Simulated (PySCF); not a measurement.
Members of one series of related molecules.

All values: PBE0/pcSseg-1 (PySCF) at GFN2-xTB geometries, gas phase, one conformer each.

(1) Rank by LUMO energy, lowest first.
A. `C[C@](F)(CC(F)(F)F)C(=O)Cl`
B. `C(C)[C@@](F)(C)C(=O)Cl`
C. `COC[C@](F)(C(Cl)=O)C`
D. `CC(C)(F)C(=O)F`

(2) Rank by the highest IAO charge on any atom, highest value first.
A. `C[C@](F)(CC(F)(F)F)C(=O)Cl`
B. `CC(C)(F)C(=O)F`
C. `CC[C@](C)(F)C(=O)Cl`

Answers

(1) A (-1.53 eV), B (-1.23 eV), C (-1.09 eV), D (-0.65 eV).

(2) A (+0.812 e), B (+0.597 e), C (+0.349 e).

All values together:

```
                    SMILES               change    formula  μ (D)  HOMO (eV)  LUMO (eV)  lowest IAO charge (e)  highest IAO charge (e)  lowest Hirshfeld charge (e)  highest Hirshfeld charge (e)
           CC(C)(F)C(=O)Cl               parent   C4H6ClFO   2.57      -8.59      -1.33             -0.433 (C)              +0.339 (C)                   -0.193 (O)                    +0.177 (C)
     CCC[C@@](C)(F)C(=O)Cl   H replaced by C2H5  C6H10ClFO   2.49      -8.51      -1.26             -0.429 (C)              +0.337 (C)                   -0.195 (O)                    +0.177 (C)
            CC(C)(F)C(=O)F     Cl replaced by F    C4H6F2O   3.37      -9.10      -0.65             -0.435 (C)              +0.597 (C)                   -0.210 (O)                    +0.234 (C)
     C=CC[C@](C)(F)C(=O)Cl  H replaced by vinyl   C6H8ClFO   2.37      -7.89      -1.26             -0.432 (C)              +0.340 (C)                   -0.195 (O)                    +0.173 (C)
       CC[C@](C)(F)C(=O)Cl    H replaced by CH3   C5H8ClFO   3.19      -8.65      -1.23             -0.433 (C)              +0.349 (C)                   -0.186 (O)                    +0.181 (C)
C[C@](F)(CC(F)(F)F)C(=O)Cl    H replaced by CF3  C5H5ClF4O   3.67      -8.85      -1.53             -0.431 (C)              +0.812 (C)                   -0.195 (O)                    +0.259 (C)
      COC[C@](C)(F)C(=O)Cl   H replaced by OCH3  C5H8ClFO2   3.60      -7.97      -1.09             -0.435 (C)              +0.341 (C)                   -0.201 (O)                    +0.168 (C)
```

Conformers: `[CH3:1][C:2]([CH3:3])([F:4])[C:5](=[O:6])[Cl:7]` with C1–C2–C5–O6 85°; `[CH3:1][CH2:2][CH2:3][C@@:4]([CH3:5])([F:6])[C:7](=[O:8])[Cl:9]` with C1–C2–C3–C4 179°, C2–C3–C4–C5 -178°, C3–C4–C7–O8 59°; `[CH3:1][C:2]([CH3:3])([F:4])[C:5](=[O:6])[F:7]` with C1–C2–C5–O6 -120°; `[CH2:1]=[CH:2][CH2:3][C@:4]([CH3:5])([F:6])[C:7](=[O:8])[Cl:9]` with C1–C2–C3–C4 115°, C2–C3–C4–C5 -178°, C3–C4–C7–O8 -71°; `[CH3:1][CH2:2][C@:3]([CH3:4])([F:5])[C:6](=[O:7])[Cl:8]` with C1–C2–C3–C4 -178°, C2–C3–C6–O7 120°; `[CH3:1][C@:2]([F:3])([CH2:4][C:5]([F:6])([F:7])[F:8])[C:9](=[O:10])[Cl:11]` with C1–C2–C4–C5 170°, C1–C2–C9–O10 76°; `[CH3:1][O:2][CH2:3][C@:4]([CH3:5])([F:6])[C:7](=[O:8])[Cl:9]` with C1–O2–C3–C4 -179°, O2–C3–C4–C5 -166°, C3–C4–C7–O8 -71°.

**Question.** Give the shifts from the parent, `CC(C)(F)C(=O)Cl`.

**Answer.** 
```json
{"SMILES": "CCC[C@@](C)(F)C(=O)Cl", "change in μ (D)": "-0.08", "change in HOMO (eV)": "+0.08", "change in LUMO (eV)": "+0.07"}
{"SMILES": "CC(C)(F)C(=O)F", "change in μ (D)": "+0.80", "change in HOMO (eV)": "-0.51", "change in LUMO (eV)": "+0.68"}
{"SMILES": "C=CC[C@](C)(F)C(=O)Cl", "change in μ (D)": "-0.20", "change in HOMO (eV)": "+0.70", "change in LUMO (eV)": "+0.07"}
{"SMILES": "CC[C@](C)(F)C(=O)Cl", "change in μ (D)": "+0.62", "change in HOMO (eV)": "-0.06", "change in LUMO (eV)": "+0.10"}
{"SMILES": "C[C@](F)(CC(F)(F)F)C(=O)Cl", "change in μ (D)": "+1.10", "change in HOMO (eV)": "-0.26", "change in LUMO (eV)": "-0.20"}
{"SMILES": "COC[C@](C)(F)C(=O)Cl", "change in μ (D)": "+1.03", "change in HOMO (eV)": "+0.62", "change in LUMO (eV)": "+0.24"}
```

Timing: 7 timed runs behind this (PBE0/pcSseg-1 NMR shielding; inputs of 13 to 19 atoms) took 16 s to 2.2 min of wall time each (median 40 s), on one thread of Arm Neoverse V1 (where recorded). Some hosts were shared, so the times are rough.
